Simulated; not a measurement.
Species: the selenium ion Se+. Configuration: [Ar] 3d10 4s2 4p3.

Calculated with a radial shooting solver on a logarithmic mesh with Libxc functionals: scalar-relativistic Kohn-Sham, PBE, spin-polarised, spherical densities, finite nucleus; open shells are filled with parallel spins first; Fermi nuclear charge, rms radius 4.14 fm.

Energy parts (eV):
part                       energy
total                  -66113.430
kinetic                 67464.123
electron-nucleus      -159055.616
Hartree                 27861.740
exchange-correlation    -2383.677

Orbitals (lengths in bohr, moments of r in powers of bohr; <r^-3> diverges for s and p1/2; r(max) is where P^2 peaks):
orbital,occ.,eigenvalue (eV),<1/r>,r(max),<r^-3>,<r^2>
1s up,1,-12515.31,34.56,0.02880,-,0.002616
1s down,1,-12515.15,34.56,0.02880,-,0.002616
2s up,1,-1617.443,7.632,0.1645,-,0.04527
2s down,1,-1617.362,7.632,0.1645,-,0.04527
2p up,3,-1423.924,7.474,0.1317,1227,0.03586
2p down,3,-1423.772,7.474,0.1317,1227,0.03586
3s up,1,-223.8123,2.488,0.5022,-,0.3795
3s down,1,-223.5938,2.488,0.5023,-,0.3792
3p up,3,-163.2960,2.335,0.5003,174.0,0.4082
3p down,3,-163.0467,2.336,0.5004,174.0,0.4072
3d up,5,-63.4740,2.029,0.4529,19.91,0.5000
3d down,5,-63.1212,2.036,0.4528,20.02,0.4921
4s up,1,-27.8606,0.7543,1.503,-,3.473
4s down,1,-25.0608,0.7620,1.481,-,3.473
4p up,3,-16.4041,0.6198,1.753,13.26,5.086
4p down,0,-13.5881,0.6122,1.743,13.12,5.366

The highest occupied level is 4p up at -16.404 eV. The spin density at the nucleus is -1.252 e/bohr^3 (1s -0.308, 2s 0.111, 3s 0.069, 4s -1.123). The electron density at the nucleus is 4.028e+04 e/bohr^3 (large components only). Spin moment in Bohr magnetons: 3. For comparison, the ionisation energy in NIST's Atomic Spectra Database is 21.20 eV (measured). In exact Kohn-Sham theory the highest level is minus the ionisation energy, but local and semilocal functionals leave it too shallow, through self-interaction and a potential that decays too fast; potentials with the right tail come closer. The density falls to 0.001 e/bohr^3 at r = 3.87 bohr.

Time and hardware: the calculation behind this took 0.18 s of wall time on one thread (processor not recorded).
